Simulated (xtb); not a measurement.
xtb was given this input:
```
$ xtb mol.xyz --gfn 2 --uhf 1 --opt vtight --json

# file mol.xyz
5

C      0.13160274    -0.42557350    -0.02066753
C      0.15061232     0.81049056     0.00343846
H     -0.74661319    -0.99903885    -0.04929768
H      1.05166412    -0.98878146    -0.03681225
H     -0.61421825     1.63397286     0.03961646
```

**Question.** Give the dipole moment at the level GFN2-xTB (xtb).

**Answer.** 0.79 D

**Question.** Predict the total energy at the end of the optimisation from GFN2-xTB.

**Answer.** -5.662476 Ha
